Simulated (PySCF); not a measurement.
A GIAO shielding run with PySCF (density fitting, scalar relativity only through the core potential, gas phase) on Ga(TeMe2)Me3 (SMILES C[Te](C)->[Ga]([CH3])([CH3])[CH3]):

```
$ OMP_NUM_THREADS=1 python probes_run.py task.json out

{"job": {"kind": "nmr", "xc": "PBE0", "basis": {"default": "pcSseg-1", "Ga": "pcSseg-2", "Te": "def2-TZVP"}}, "charge": 0, "multiplicity": 1}
Ga    -0.556790     0.213455    -1.061316
Te    -0.608631     0.042866     1.803680
C      1.162885     1.199872     2.155615
C      0.392074    -1.852494     1.878995
H      1.924756     0.900119     1.425622
H      1.512469     1.047577     3.184053
H      0.897684     2.253904     2.000787
H      1.221777    -1.839069     1.160905
H      0.754718    -2.046492     2.895899
H     -0.337733    -2.617672     1.584176
C      1.418105     0.149760    -1.350056
H      1.610852     0.022929    -2.429307
H      1.909175    -0.697319    -0.844187
H      1.924415     1.078538    -1.042176
C     -1.469753     1.967966    -1.293742
H     -1.534441     2.213379    -2.367347
H     -0.922284     2.791749    -0.807902
H     -2.498364     1.956965    -0.899830
C     -1.585091    -1.457663    -1.416856
H     -2.585053    -1.444381    -0.953842
H     -1.057072    -2.362400    -1.075855
H     -1.737727    -1.566599    -2.504317
```

Hardware: 1 thread of an Arm Neoverse V1, shared host. The job also computes population analyses, field gradients.

Question: How large is the calculation?

Answer: 100 electrons, 273 basis functions and 1361 auxiliary functions.

Question: How long does it take, and how much memory does it need?

Answer: 89 s of wall time, with 15 SCF cycles and 5 response iterations; peak memory 1.5 GiB. Times on a shared host scatter by some tens of per cent.

Question: And these other runs on the same molecule and hardware: GIAO shielding at B3LYP/pcSseg-1 (pcSseg-2 on Ga, def2-TZVP on Te); GIAO shielding at PBE/pcSseg-1 (pcSseg-2 on Ga, def2-TZVP on Te)?

Answer: B3LYP/pcSseg-1 (pcSseg-2 on Ga, def2-TZVP on Te): 273 functions, 70 s; PBE/pcSseg-1 (pcSseg-2 on Ga, def2-TZVP on Te): 273 functions, 100 s.
